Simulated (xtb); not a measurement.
xtb input:

```bash
xtb mol.xyz --gfnff --opt tight --chrg 0 --uhf 0
```
mol.xyz:
```
8

F     -1.49152392     1.04101960    -0.92024807
C     -0.98825372    -0.01258050    -0.25927649
F     -1.48961342    -1.12234965    -0.82256007
F     -1.40504679     0.04416596     1.00556499
C      0.54367755    -0.01654743    -0.37708732
Cl     1.21719150    -1.45348295     0.41590117
Cl     1.21459454     1.48719484     0.28311342
H      0.80275161    -0.06385786    -1.42987677
```

Predict the final energy.

-0.86162 Eh (GFN-FF).
